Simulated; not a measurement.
OsCO octafluoroporphyrin (C₂₁H₄F₈N₄OOs) was relaxed with r2SCAN-D4 (def2-SVP) in these states: neutral singlet, neutral triplet. The geometries follow in no particular order.

In the def2 sets Os takes a core potential; there is no spin–orbit coupling. Single mean-field runs in def2-SVP are fitted with def2-universal-jkfit.

A:

```csv
atom,x (Å),y (Å),z (Å)
F1,-3.222,-4.355,-0.870
C2,-2.097,-3.660,-0.821
C3,-0.825,-4.071,-1.102
F4,-0.407,-5.265,-1.490
C5,0.049,-2.946,-0.878
C6,1.433,-2.963,-1.037
C7,2.291,-1.898,-0.776
N8,1.920,-0.643,-0.344
C9,3.067,0.104,-0.190
C10,3.133,1.425,0.244
C11,2.046,2.208,0.626
N12,0.724,1.821,0.614
C13,-0.027,2.878,1.081
C14,-1.410,2.894,1.240
C15,-2.268,1.830,0.979
N16,-1.903,0.593,0.495
C17,-3.044,-0.173,0.395
C18,-3.109,-1.494,-0.039
C19,-2.023,-2.276,-0.422
N20,-0.707,-1.872,-0.463
C21,-4.170,0.612,0.837
F22,-5.413,0.161,0.880
C23,-3.694,1.842,1.195
F24,-4.359,2.881,1.674
C25,0.858,3.971,1.402
F26,0.452,5.130,1.893
C27,2.131,3.559,1.122
F28,3.268,4.220,1.274
C29,4.204,-0.714,-0.535
F30,5.458,-0.296,-0.475
C31,3.728,-1.943,-0.894
F32,4.404,-3.016,-1.270
H33,1.886,-3.899,-1.373
H34,4.124,1.879,0.314
H35,-1.857,3.814,1.626
H36,-4.096,-1.965,-0.059
Os37,-0.013,0.041,-0.122
C38,-0.203,0.608,-1.816
O39,-0.327,0.977,-2.916
```

B:

```xyz
39

F     3.5996   -3.7364   -1.8908
C     3.1619   -2.5419   -1.5278
C     3.8352   -1.3586   -1.4964
F     5.0936   -1.1108   -1.8209
C     2.9273   -0.3519   -1.0013
C     3.2524    0.9695   -0.7981
C     2.3827    1.9384   -0.2659
N     1.0480    1.7404    0.0928
C     0.5459    2.9629    0.5533
C    -0.7345    3.1834    1.0966
C    -1.6910    2.2109    1.2934
N    -1.5824    0.8743    0.9642
C    -2.7956    0.2740    1.2363
C    -3.1390   -1.0351    0.9745
C    -2.2820   -2.0009    0.4129
N    -0.9630   -1.7910   -0.0055
C    -0.4423   -3.0247   -0.4010
C     0.8476   -3.2567   -0.9112
C     1.8217   -2.2953   -1.0528
N     1.7012   -0.9482   -0.7376
C    -1.4453   -4.0021   -0.2443
F    -1.3117   -5.2831   -0.5404
C    -2.5857   -3.3664    0.2584
F    -3.7376   -3.9318    0.5756
C    -3.6759    1.2595    1.8257
F    -4.9035    0.9881    2.2383
C    -3.0019    2.4412    1.8605
F    -3.4044    3.6167    2.3154
C     1.5673    3.9262    0.4619
F     1.4584    5.1907    0.8310
C     2.7072    3.2917   -0.0438
F     3.8827    3.8425   -0.2912
H     4.2666    1.2902   -1.0459
H    -0.9730    4.2024    1.4090
H    -4.1445   -1.3619    1.2482
H     1.0962   -4.2815   -1.1951
Os   -0.0232    0.0173   -0.1427
C    -0.9019    0.5576   -1.6380
O    -1.4573    0.9004   -2.5973
```

Problem. Judge from the bond lengths which geometry belongs to which state (an estimate).

Solution. A is the neutral singlet (C9–C29 1.442 Å, C15–C23 1.442 Å, C29–C31 1.366 Å); B is the neutral triplet (C9–C29 1.407 Å, C15–C23 1.407 Å, C29–C31 1.399 Å).

The restricted singlet is unstable towards broken spin symmetry in Hartree–Fock (as tested in another run); at r2SCAN-D4/def2-SVP this wasn't settled. At PBE0-D4/def2-TZVP a singlet lies 1.94 eV below the neutral triplet.

Time and hardware: of two timed runs behind this (r2SCAN-D4/def2-SVP relaxation; inputs of 39 atoms), the shorter took 33 s of wall time and the longer 3.9 min, on one NVIDIA H100 GPU, with 4 threads of AMD EPYC 7R13. Launch command: `dft run in.yaml --threads 4 --pin off --events-out ev --progress --plain --max-ram 46080MiB --backend cuda --devices 0, --max-vram 37GiB`. The hosts and some GPUs were shared, so the times are rough. The program was a development build.
